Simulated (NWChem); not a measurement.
System: C2H9AlO; SMILES of its parts CO.[CH3][AlH2]

```xyz
13

Al     0.6545    -0.7799    -0.1989
H      0.9925    -0.3182    -1.7056
H      1.9134    -1.0164     0.7780
C     -1.0029    -1.8069     0.0900
H     -1.2599    -1.9047     1.1581
H     -0.8912    -2.8319    -0.3055
H     -1.8769    -1.3728    -0.4259
C     -0.4939     2.0333    -0.1221
O      0.2315     1.0314     0.5824
H     -0.8042     2.8310     0.5681
H     -1.3880     1.5484    -0.5327
H      0.1008     2.4480    -0.9501
H      1.0039     1.3990     1.0306
```
Atoms are numbered in this order, from 1.

Computed with NWChem. Pople sets run with spherical d functions. The geometry was optimised at PBE0/def2-SVP. Atomic charges in e: unrestrained fits to the electrostatic potential beside Mulliken populations; buried atoms are poorly determined by the fit.

For level B3LYP/def2-SVP:

```yaml
ESP Al1: 0.59
Mulliken Al1: 0.53
Mulliken C4: -0.33
Mulliken C8: 0.16
Mulliken O9: -0.33
```

**Question.** Estimate the same quantities for level Hartree-Fock/6-31G*.

**Answer.** 
- ESP Al1 = 0.70
- Mulliken Al1 = 0.73
- Mulliken C4 = -0.82
- Mulliken C8 = -0.18
- Mulliken O9 = -0.81
